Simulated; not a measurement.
Rf+, configuration [Rn] 5f14 6d1 7s2 (the NIST ground configuration). Calculated with a radial shooting solver on a logarithmic mesh with Libxc functionals: Dirac Kohn-Sham, PBE, spin-unpolarised, spherical densities, finite nucleus; open shells fill j = l - 1/2 first; Fermi nuclear charge, rms radius 5.95 fm (estimated from 0.836 A^(1/3) + 0.57 fm).

Unscreened Slater integrals over Kohn-Sham orbitals (cm^-1). Large and small components are both included. Empty in this configuration: 6d5/2.

integral          value
F0(6d3/2,6d3/2)   84338
F2(6d3/2,6d3/2)   43494
F0(6d3/2,7s1/2)   71690
G2(6d3/2,7s1/2)   27706
F0(6d3/2,5f7/2)  107350
F2(6d3/2,5f7/2)   31123
G3(6d3/2,5f7/2)   11772
G5(6d3/2,5f7/2)  8929.0
F0(6d3/2,5f5/2)  107730
F2(6d3/2,5f5/2)   30219
G1(6d3/2,5f5/2)   13893
G3(6d3/2,5f5/2)   10846
F0(6d3/2,6d5/2)   81197
F2(6d3/2,6d5/2)   41668
G2(6d3/2,6d5/2)   41515
G4(6d3/2,6d5/2)   27145
F0(7s1/2,7s1/2)   64997
F0(7s1/2,5f7/2)   82594
G3(7s1/2,5f7/2)  4028.6
F0(7s1/2,5f5/2)   82788
G3(7s1/2,5f5/2)  3797.8
F0(7s1/2,6d5/2)   69972
G2(7s1/2,6d5/2)   29632
F0(5f7/2,5f7/2)  208690
F2(5f7/2,5f7/2)  103690
F4(5f7/2,5f7/2)   67927
F6(5f7/2,5f7/2)   49990
F0(5f7/2,5f5/2)  211840
F2(5f7/2,5f5/2)  105330
F4(5f7/2,5f5/2)   69052
G2(5f7/2,5f5/2)  105100
G4(5f7/2,5f5/2)   68932
G6(5f7/2,5f5/2)   50756
F0(5f7/2,6d5/2)  100640
F2(5f7/2,6d5/2)   27026
F4(5f7/2,6d5/2)   13157
G1(5f7/2,6d5/2)   12123
G3(5f7/2,6d5/2)  9467.9
G5(5f7/2,6d5/2)  7229.6
F0(5f5/2,5f5/2)  215130
F2(5f5/2,5f5/2)  107150
F4(5f5/2,5f5/2)   70324
F0(5f5/2,6d5/2)  100960
F2(5f5/2,6d5/2)   26182
F4(5f5/2,6d5/2)   12522
G1(5f5/2,6d5/2)   10844
G3(5f5/2,6d5/2)  8679.6
G5(5f5/2,6d5/2)  6682.9
F0(6d5/2,6d5/2)   78408
F2(6d5/2,6d5/2)   40321
F4(6d5/2,6d5/2)   26325

Timing: the calculation behind this needed 0.24 s of wall time on one thread (processor not recorded).
